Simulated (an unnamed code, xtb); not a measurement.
One start, two levels: FH5O2Si2 (intended: SMILES O[SiH2][Si@H](O)F), positions of Si2 and F5 exchanged.

```xyz
10

O     -0.0808    -0.7588     2.2091
Si     1.6066     1.6373    -0.0981
Si     0.1141     0.9762    -0.5213
O      0.0472     0.7474    -2.2210
F     -0.1492    -0.9883     0.5098
H     -0.8767    -0.2083     2.4193
H     -1.4513    -1.5641     0.1415
H      0.9256    -1.9020     0.0952
H     -0.9611     1.8897    -0.1074
H      0.8256     0.1709    -2.4272
```
Charge 0, spin multiplicity 1.

With GFN2-xTB in xtb the first stationary point (minimum of the loosely bound pieces) lies 690.6 kcal/mol below the start; it ends as a complex of FH3OSi + H2OSi (closest contact Si2···O4 2.8 Å); point group C1.

Problem. What does PBE0/def2-TZVP, restricted in the unnamed code give from the same start?

Solution. A different structure: the first stationary point (minimum of the loosely bound pieces) lies 396.3 kcal/mol below the start; it ends as a complex of H4O2Si2 + FH (closest contact F5···H8 1.7 Å); point group C1.
Bonds (Å): O1–Si2 2.042, O1–H6 0.964, O1–H8 0.983, Si2–Si3 2.224, Si3–O4 1.648, Si3–H9 1.497, O4–H10 0.959, F5–H7 0.968; angles (°): Si2–O1–H6 115.8, Si2–O1–H8 106.0, H6–O1–H8 108.6, O1–Si2–Si3 87.5, Si2–Si3–O4 131.0, Si2–Si3–H9 124.3, O4–Si3–H9 104.7, Si3–O4–H10 117.3; closest contact between the pieces: F5···H8 1.73. Distances between the pieces and their soft modes are only loosely converged.
PBE0: Another start of this set ends 111.2 kcal/mol lower at this level (the intended structure, SMILES O[SiH2][Si@H](O)F; C1). Bonds are judged by distance (1.2 times the sum of covalent radii, 1.32 for bridging hydrogen, 1.5 where pieces are held stiffly; atoms across a flat four-ring of two O, N, S or halogen bridges, and doubly bridged s-block atoms, are not joined).
